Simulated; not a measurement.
Reactions of `[CH3][Al-]1([OH])[O]C=CC=[O+]1`.

Gas-phase electronic energies from the program, PBE0-D4/def2-TZVP geometries. CCSD(T)/CBS is the MP2 limit (def2-TZVPP, def2-QZVPP) plus CCSD(T) − MP2 in def2-TZVPP, frozen cores. This one scheme is used for every species. Double bonds are as drawn, so ΔE can hold a change between cis and trans. Elements past krypton have def2 core potentials. For Ga, Se, W outer-core shells are correlated without core-valence functions, which leaves a few kJ/mol of doubt a bond. Scalar relativity is left out up to krypton. Each species was taken in one conformer, which may not be the lowest. Close contacts that the SMILES don't draw, and that count in the energies: Ga···O 2.10 Å in `[CH3][Al]([OH])[Se][GaH2]`.

(1) Order these by ΔE at CCSD(T)/CBS, lowest first. (Best estimate.)
A. `[CH3][Al-]1([OH])[O]C=CC=[O+]1` + `[O]=[W](=[O])([Cl])[Cl]` → `[CH3][Al-]1([Cl])[O]C=CC=[O+]1` + `[O]=[W](=[O])([OH])[Cl]`
B. `[CH3][Al-]1([OH])[O]C=CC=[O+]1` + H₂O → `[CH3][Al]([OH])[OH]` + `O=C/C=C\O`
C. `[CH3][Al-]1([OH])[O]C=CC=[O+]1` + CH₄ → `[CH3][Al-]1([CH3])[O]C=CC=[O+]1` + H₂O
D. `[CH3][Al-]1([OH])[O]C=CC=[O+]1` + HCl → `[CH3][Al-]1([Cl])[O]C=CC=[O+]1` + H₂O
E. `[CH3][Al-]1([OH])[O]C=CC=[O+]1` + `OB(O)O` → `O[B-]1(O)OC=CC=[O+]1` + `[CH3][Al]([OH])[OH]`
F. `[CH3][Al-]1([OH])[O]C=CC=[O+]1` + `[CH3][Al]([CH3])[OH]` → `[CH3][Al-]1([CH3])[O]C=CC=[O+]1` + `[CH3][Al]([OH])[OH]`
G. `[CH3][Al-]1([OH])[O]C=CC=[O+]1` + H₂S → `[CH3][Al]([OH])[SH]` + `O=C/C=C\O`
H. `[CH3][Al-]1([OH])[O]C=CC=[O+]1` + `[GaH2][SeH]` → `[CH3][Al]([OH])[Se][GaH2]` + `O=C/C=C\O`

Largest T1 diagnostic: 0.022, for `[O]=[W](=[O])([OH])[Cl]`.

Answers

(1) D (-42.7 kJ/mol), A (-17.5 kJ/mol), F (+0.1 kJ/mol), H (+92.4 kJ/mol), B (+117.5 kJ/mol), G (+136.2 kJ/mol), C (+144.2 kJ/mol), E (+152.3 kJ/mol).

Wall-clock times of runs on species here (2 to 17 atoms): PBE0-D4/def2-TZVPP single point (17 runs), 0.2 to 13 s each on 2 to 4 threads, plus one NVIDIA H100 GPU for 5 of the runs; PBE0-D4/def2-TZVP vibrational analysis (14 runs), 0.8 s to 4.7 min each on 2 to 4 threads, plus one NVIDIA H100 GPU for 3 of the runs. They ran on various AMD EPYC and Arm Neoverse processors (where recorded). Some hosts and some GPUs were shared, so the times are rough. The program was a development build.
